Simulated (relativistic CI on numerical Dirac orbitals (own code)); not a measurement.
## Sensitivity of the levels of Ra LXXIII to α and to the nuclear radius

These numbers are calculated, not measured: Dirac-Coulomb-Breit CI, separate exchange-only KLI orbitals for each configuration, derivatives by finite differences, unscaled Slater integrals, QED left out (own radial code, finite nucleus).

Configuration list (outside the closed core [Ne]): 3s²3p⁴, 3s²3p³3d, 3s3p⁵, 3s²3p²3d², 3p⁶, 3s3p⁴3d, 3p⁴3d², 3s3p³3d². Levels of other configurations are missing.

With x = (α/α₀)² − 1 an excitation energy changes as ω = ω₀ + qx; K = 2q/ω₀ is the relative enhancement. Terms are leading LS components, so labels can repeat. The field-shift factor is F = δν/δ⟨r²⟩ for the transition from the lowest level.

Lowest level 3s²3p⁴ ³P2.

```tsv
Level	ω₀ (cm⁻¹)	q (cm⁻¹)	K	F (GHz/fm²)
3s²3p⁴ ¹S0	202421	17240	0.17	8.05
3s²3p³3d ³D°2	2401904	193800	0.161	74.9
3s²3p³3d ³P°0	2493443	211200	0.169	73.2
3s²3p³3d ³F°3	2495230	193100	0.155	83.5
3s²3p³3d ³D°1	2495308	207000	0.166	51
3s²3p³3d ³F°4	3881794	1.674e+06	0.862	167
3s²3p³3d ³D°2	3969895	1.711e+06	0.862	90.6
3s²3p³3d ³D°3	4153846	1.705e+06	0.821	145
3s²3p³3d ³D°1	4272406	1.722e+06	0.806	141
3s²3p²3d² ³F2	4887775	408300	0.167	123
3s²3p²3d² ³P0	5152932	440600	0.171	123
3s²3p²3d² ³F3	6424931	1.917e+06	0.597	179
3s²3p²3d² ³P2	6539359	1.917e+06	0.586	180
```

At this charge energies of transitions that change n are usually good to better than 1 %, and those within a shell (Δn = 0) to a few per cent.
